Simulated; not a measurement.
A set of 12 reactions (ligand exchange), with CCSD(T)/CBS values in kJ/mol:

| reaction | ΔE |
| --- | --- |
| `O=C[SiH](Cl)O[SiH3]` + `O[SiH3]` → `[SiH3]O[SiH](Cl)O[SiH3]` + `C=O` | -150.7 |
| `Cl[SiH2][SnH3]` + H₂S → `S[SiH2][SnH3]` + HCl | 33.7 |
| `FC(F)(F)[O][GeH3]` + `CCO` → `CC[O][GeH3]` + `OC(F)(F)F` | 9.5 |
| `O[SiH](O)C[SiH](O)Cl` + `O[SiH](O)S` → `O[SiH](O)S[SiH](O)Cl` + `C[SiH](O)O` | -37.8 |
| `[GeH3][I]` + `[SH][GeH3]` → `[GeH3][S][GeH3]` + HI | 31.2 |
| `CCB(F)S` + `CNC` → `CN(C)B(F)S` + `CC` | -118.9 |
| `C[SiH2]N(C)C` + H₂S → `CN(C)[SiH2]S` + CH₄ | -77.0 |
| `B[SiH2]N=C` + NH₃ → `C=N[SiH2]N` + BH₃ | -75.7 |
| `C[Se][BH][AlH2]` + H–F → `C[Se]BF` + `[AlH3]` | -129.2 |
| `[F][Ge]([F])([F])[SiH3]` + H–F → `[F][Ge]([F])([F])[F]` + SiH₄ | -15.1 |
| `[OH][Ga]([OH])[OH]` + H₂S → `[OH][Ga]([OH])[SH]` + H₂O | -35.9 |
| `N#[C][AlH][OH]` + `FBS` → `[OH][AlH][S]BF` + `C#N` | -58.4 |

Isolated molecules relaxed with PBE0-D4/def2-TZVP; ΔE leaves out vibrations. CBS: MP2 limit from def2 TZ/QZ plus the TZ coupled-cluster correction, frozen cores. This one scheme is used for every species. DFT in def2-TZVPP. B3LYP here is the variant with VWN-RPA as its local correlation; programs differ in this. def2 core potentials past Kr. For Ga, Ge, I, Se, Sn outer-core shells are correlated without core-valence functions, which leaves a few kJ/mol of doubt a bond. Scalar relativity is left out up to krypton. One conformer a species, not always the lowest. Close contacts that the SMILES don't draw, and that count in the energies: F···Al 2.04 Å in `[OH][AlH][S]BF`.

Task: Give the mean, mean absolute and largest difference (level minus CCSD(T)/CBS, kJ/mol) for: PBE-D4, PBE0-D4, B3LYP-D4, ωB97X-V, ωB97M-V, PBE, r2SCAN, PBE0, HF/def2-TZVPP, MP2/def2-TZVPP, SCS-MP2/def2-TZVPP, CCSD/def2-TZVPP, CCSD(T)/def2-TZVPP, HF/CBS(def2). (Best estimate.)

Result: the program gave:
```json
{"level": "PBE-D4", "mean": "4.0", "mean absolute": "6.2", "largest": "19.0"}
{"level": "PBE0-D4", "mean": "1.8", "mean absolute": "3.7", "largest": "10.9"}
{"level": "B3LYP-D4", "mean": "0.3", "mean absolute": "3.1", "largest": "-13.0"}
{"level": "ωB97X-V", "mean": "0.5", "mean absolute": "4.5", "largest": "-14.1"}
{"level": "ωB97M-V", "mean": "-0.4", "mean absolute": "4.1", "largest": "-15.8"}
{"level": "PBE", "mean": "4.8", "mean absolute": "6.3", "largest": "21.7"}
{"level": "r2SCAN", "mean": "-0.7", "mean absolute": "3.6", "largest": "-10.9"}
{"level": "PBE0", "mean": "2.6", "mean absolute": "4.3", "largest": "11.4"}
{"level": "HF/def2-TZVPP", "mean": "-4.0", "mean absolute": "15.6", "largest": "-38.3"}
{"level": "MP2/def2-TZVPP", "mean": "-3.5", "mean absolute": "4.4", "largest": "-16.4"}
{"level": "SCS-MP2/def2-TZVPP", "mean": "-3.0", "mean absolute": "6.2", "largest": "-23.1"}
{"level": "CCSD/def2-TZVPP", "mean": "-0.4", "mean absolute": "5.0", "largest": "-17.4"}
{"level": "CCSD(T)/def2-TZVPP", "mean": "-0.6", "mean absolute": "3.7", "largest": "-15.3"}
{"level": "HF/CBS(def2)", "mean": "-4.3", "mean absolute": "16.5", "largest": "-40.9"}
```

The largest T1 diagnostic in the set is 0.015, for `C=O` (customary mark 0.02).

CCSD(T)/CBS is a level of theory with its own doubt, and the functionals carry their triple-zeta basis error, so these figures describe this set and don't rank the functionals.

Wall times of runs on species here (2 to 16 atoms): PBE-D4/def2-TZVPP single point (45 runs), 0.2 to 14 s each on 2 to 4 threads, plus one NVIDIA H100 GPU for 5 of the runs; B3LYP-D4/def2-TZVPP single point (45 runs), 0.25 to 14 s each on 2 to 4 threads, plus one NVIDIA H100 GPU for 5 of the runs; B97M-V/def2-TZVPP single point (39 runs), 0.45 to 16 s each on 2 to 4 threads, plus one NVIDIA H100 GPU for 2 of the runs; wB97M-V/def2-TZVPP single point (45 runs), 0.55 to 18 s each on 2 to 4 threads, plus one NVIDIA H100 GPU for 5 of the runs; CCSD(T)/def2-TZVPP single point (45 runs), 0.25 s to 14 min each on 2 to 4 threads, plus one NVIDIA H100 GPU for 7 of the runs; PBE0-D4/def2-TZVP vibrational analysis (38 runs), 0.8 s to 3.4 min each on 2 to 4 threads, plus one NVIDIA H100 GPU for one of the runs. They ran on various AMD EPYC, Arm Neoverse and Intel Xeon processors (where recorded). Some hosts and some GPUs were shared, so the times are rough. The program was a development build.
